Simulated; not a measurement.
Isolated molecules relaxed with PBE0-D4/def2-TZVP; ΔE leaves out vibrations. CCSD(T)/CBS adds triple-zeta CCSD(T) − MP2 to the extrapolated MP2 energy (def2 sets, frozen cores). Double bonds are as drawn, so ΔE can hold a change between cis and trans. Functionals use def2-TZVPP. B3LYP here is the variant with VWN-RPA as its local correlation; programs differ in this. For Br, Se outer-core shells are correlated without core-valence functions, which leaves a few kJ/mol of doubt a bond. Scalar relativity is left out up to krypton. Each species was taken in one conformer, which may not be the lowest.

`CB(N)Br` + `C/N=C/[SeH]` → `C/N=C\[Se]C` + `NBBr`  (substitution at a C–B bond)

```
             level  ΔE (kcal/mol)  difference from CCSD(T)/CBS
            PBE-D4            8.8                         -0.3
         r2SCAN-D4            9.4                          0.3
           PBE0-D4           10.0                          0.9
           ωB97X-V           10.2                          1.1
           ωB97M-V           10.5                          1.4
            r2SCAN            9.5                          0.4
             B3LYP           10.0                          0.9
   CCSD/def2-TZVPP           10.0                          0.9
SCS-MP2/def2-QZVPP            8.6                         -0.5
      HF/CBS(def2)           11.9                          2.8
       CCSD(T)/CBS            9.1                            0
```

Largest T1 diagnostic among the species: 0.012.

In def2-TZVPP, CCSD(T) changes the Hartree–Fock value by −2.8 kcal/mol (the triples alone add −0.8 kcal/mol) and MP2 changes it by −3.4 kcal/mol. From PBE to PBE0 (25 % exact exchange), in def2-TZVPP and without D4, ΔE moves by +1.2 kcal/mol.

CCSD(T)/CBS has its own doubt, a few kJ/mol and more with outer-core shells, so smaller differences from it don't rank the levels.

Wall-clock times of runs on species here (6 to 12 atoms): PBE-D4/def2-TZVPP single point (4 runs), 1.2 to 1.8 s each; r2SCAN-D4/def2-TZVPP single point (4 runs), 1.9 to 3.7 s each; B97M-V/def2-TZVPP single point (2 runs), 4.1 to 4.6 s each; wB97M-V/def2-TZVPP single point (4 runs), 4.8 to 8 s each; PBE0-D4/def2-TZVP relaxation (4 runs), 11 to 37 s each; CCSD(T)/def2-TZVPP single point (4 runs), 18 s to 1.7 min each. They ran on 2 to 4 threads of various AMD EPYC and Arm Neoverse processors (where recorded). Some hosts were shared, so the times are rough. The program was a development build.
